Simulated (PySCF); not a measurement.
Level of theory: PBE-D3(BJ)/def2-TZVP // PBE0-D4/def2-TZVP (PySCF). All species are isolated molecules in the gas phase. One relaxed conformer stands for a flexible species; it need not be the lowest. Delta-SCF ions had no search for a lower state. Excitations are Tamm–Dancoff values on a coarser integration grid. The basis has no diffuse functions, so Rydberg states are missing or too high.

Reference species (SMILES): `C1=CC[N+]C=C1` (not the most basic site) (charge +1, multiplicity 1).

```json
{
 "S1 excitation (TDA)": "1.82 eV",
 "vertical ionisation energy (Delta-SCF)": "15.18 eV"
}
```

Changed species: `C1=CN=C[CH+]C1` (not the most basic site) (proton added at C1; the reference has proton added at C3).

Q: Predict the effect on the S1 excitation (TDA) and vertical ionisation energy (Delta-SCF).

A: the S1 excitation (TDA) drops by 0.20 eV, to 1.62 eV; the vertical ionisation energy (Delta-SCF) drops by 0.05 eV, to 15.13 eV.
